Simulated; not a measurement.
One start relaxed at several levels (unnamed code in def2-TZVP with def2 ECPs; PBE unrestricted, r2SCAN unrestricted, B3LYP (VWN5) unrestricted, PBE0 unrestricted): YCl3, multiplicity 1.

```xyz
4

Y     -0.0028    -0.0103     0.0098
Cl     2.3670    -0.4063    -0.6566
Cl    -0.9133    -0.9805     2.0954
Cl    -1.4510     1.3971    -1.4487
```
Charge 0, spin multiplicity 1.

Bonds are judged by distance (1.2 times the sum of covalent radii, 1.32 for bridging hydrogen, 1.5 where pieces are held stiffly; atoms across a flat four-ring of two O, N, S or halogen bridges, and doubly bridged s-block atoms, are not joined).

```
level         first stationary point  lowering from it (kcal/mol)              final structure  point group  Cl–Y bonds (Å)  lowest mode (cm⁻¹)  rough cost (core-s, shared machine)
------------  ----------------------  ---------------------------  ---------------------------  -----------  --------------  ------------------  -----------------------------------
PBE                          minimum                          0.0  same bonds, trigonal planar          D3h           2.444                  27                                  200
r2SCAN                       minimum                          0.0  same bonds, trigonal planar          D3h           2.441                  30                                  400
B3LYP (VWN5)                 minimum                          0.0  same bonds, trigonal planar          D3h           2.454                  39                                  400
PBE0                         minimum                          0.0  same bonds, trigonal planar          D3h           2.435                  38                                  400
```

No other multiplicity that converged ends lower. At the end point <S²> = 0.00. Spin–orbit coupling is left out, which matters for heavy atoms.
